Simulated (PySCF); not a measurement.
## Solvent effects on NMR parameters

Geometry (Å), atoms numbered from 1 in this order:
```xyz
20

C    -2.3482   -0.9245    0.2259
C    -0.9831   -0.9153   -0.4419
C    -0.0554    0.2055    0.0194
C    -0.5821    1.5919   -0.3106
N     1.2381    0.0309   -0.6181
C     2.1596   -0.8941   -0.0112
C     2.3904    0.5707    0.0554
H    -2.9362   -1.7992   -0.0899
H    -2.2593   -0.9657    1.3238
H    -2.9376   -0.0292   -0.0242
H    -0.4738   -1.8751   -0.2508
H    -1.0868   -0.8419   -1.5378
H     0.0500    0.1266    1.1284
H     0.1341    2.3652    0.0058
H    -0.7309    1.6926   -1.3968
H    -1.5371    1.7920    0.1959
H     2.7416   -1.5256   -0.6909
H     1.8547   -1.3871    0.9224
H     2.2379    1.0480    1.0334
H     3.1472    1.0521   -0.5733
```

GIAO PBE0/pcSseg-1 in PySCF 2.14.0 with density-fitted response routines on one PBE0-D3(BJ)/def2-SVP conformer, non-relativistic, equivalent nuclei averaged. Solvents enter as an IEF-PCM continuum (chloroform with ε = 4.7, dimethylsulfoxide with ε = 46.8) around the gas-phase geometry. Shifts are referred to TMS computed in the same medium.

Gas phase, δ in ppm: C3 69.5, C2 31.5, C6/C7 26.6, C4 19.9, C1 12.5, H11 1.48, H12 1.28, H18/H20 1.17, H17/H19 1.17, H14/H15/H16 1.05, H8/H9/H10 0.84, H13 0.33. Dipole moment 1.09 D.

(1) How does each δ change in the continuum?

(2) Which nuclei move most (in ppm), and what does the model miss?

Results:

(1) 
```
      atoms                           environment  Δδ, chloroform  Δδ, dimethylsulfoxide
         C3                    sp3 CH bonded to N             0.0                   -0.2
         C2                               sp3 CH2            +0.7                   +1.0
      C6/C7                 aziridine ring carbon            +0.2                   +0.3
         C4                         methyl carbon            +0.4                   +0.6
         C1                         methyl carbon            +0.2                   +0.2
        H11                hydrogen on an sp3 CH2           +0.02                  +0.04
        H12                hydrogen on an sp3 CH2           -0.11                  -0.20
    H18/H20  hydrogen on an aziridine ring carbon           +0.10                  +0.15
    H17/H19  hydrogen on an aziridine ring carbon           +0.10                  +0.15
H14/H15/H16           hydrogen on a methyl carbon            0.00                  -0.01
  H8/H9/H10           hydrogen on a methyl carbon           +0.02                  +0.03
        H13     hydrogen on an sp3 CH bonded to N           +0.14                  +0.24
```

Changes are relative to the gas phase. The dipole moment becomes 1.45 D in chloroform, 1.69 D in dimethylsulfoxide.

(2) C2 (sp3 CH2, +1.0 ppm) in dimethylsulfoxide. A continuum only polarises the solute; specific hydrogen bonds, the anisotropy of aromatic solvents and changes of geometry or conformer are outside it.

Run times: 3 timed runs behind this (PBE0/pcSseg-1 NMR shielding; inputs of 20 atoms) took 27 to 29 s of wall time each, on one thread (processor not recorded).
